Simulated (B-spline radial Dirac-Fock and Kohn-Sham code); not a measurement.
Scattering functions of Tb³⁺

System: Tb³⁺, 1s2 2s2 2p6 3s2 3p6 3d10 4s2 4p6 4d10 4f8 5s2 5p6.

Method: relativistic Hartree-Fock (Dirac-Fock) wave functions, averaged over the configuration. Computed with a radial B-spline solver. f₀ is the Fourier transform of the spherical electron density, S the Waller-Hartree incoherent function, and s = sin θ/λ. The electron scattering factor follows from the Mott-Bethe formula f_e = 0.023934 Å⁻¹·(Z − f₀)/s².

```csv
s (Å⁻¹),f₀,S,f_e (Å),tabulated f₀
0,62.000,0.000,–,61.999
0.09,60.030,2.021,14.687,60.001
0.11,59.121,2.880,11.629,59.083
0.14,57.520,4.297,9.134,57.470
0.17,55.704,5.781,7.698,55.646
0.21,53.082,7.753,6.468,53.019
0.26,49.703,10.119,5.416,49.641
0.32,45.794,12.784,4.489,45.732
0.4,41.133,16.025,3.570,41.072
0.5,36.259,19.499,2.752,36.215
0.61,31.848,22.703,2.132,31.834
0.76,26.968,26.487,1.576,26.972
0.94,22.525,30.491,1.151,22.546
1.16,18.856,34.773,0.821,18.904
1.44,15.954,39.253,0.566,15.966
1.78,13.404,43.226,0.390,13.357
2.2,10.592,46.633,0.269,10.643
2.72,7.827,49.670,0.185,8.016
3.37,5.847,52.442,0.125,5.921
4.17,4.733,54.872,0.083,4.616
5.15,3.851,56.914,0.055,3.803
6.37,2.868,58.534,0.037,–
7.88,1.999,59.670,0.024,–
```

Tabulated f₀: the analytical fit of Waasmaier and Kirfel, Acta Cryst. A51, 416 (1995). These are calculations too.

f₀ starts at the number of electrons, 62, and has fallen to half at s ≈ 0.64 Å⁻¹. The sum of ⟨r²⟩ over the electrons is 34.56 bohr². For an ion f_e diverges as s goes to zero, because of the net charge.
